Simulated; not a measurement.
CH5NSi, SMILES `N[C][SiH3]` (lower singlet) (charge 0, multiplicity 1). This singlet lies 1.14 eV below the relaxed triplet at the level frozen-core CCSD(T)/cc-pVTZ.

Z-matrix (Å, degrees):
```
C
N 1 1.2944
H 2 1.0161 1 120.50
H 2 1.0245 3 113.29 1 179.95
Si 1 1.8732 2 116.61 3 179.98
H 5 1.4859 1 107.52 2 -121.29
H 5 1.4860 6 109.30 1 116.49
H 5 1.5048 6 108.57 7 118.28
```
Charge 0, multiplicity 1.

Q: Give the natural occupations of the active orbitals, the CASSCF energy and the corrected energy for the program with frozen-core SC-NEVPT2@CASSCF(2e,2o)/cc-pVTZ // PBE0-D3(BJ)/def2-TZVP.

A: 
```json
{
  "natural_occupations": "1.96, 0.04",
  "CASSCF energy": "-384.1436 Ha",
  "corrected_energy": "-384.6081 Ha"
}
```
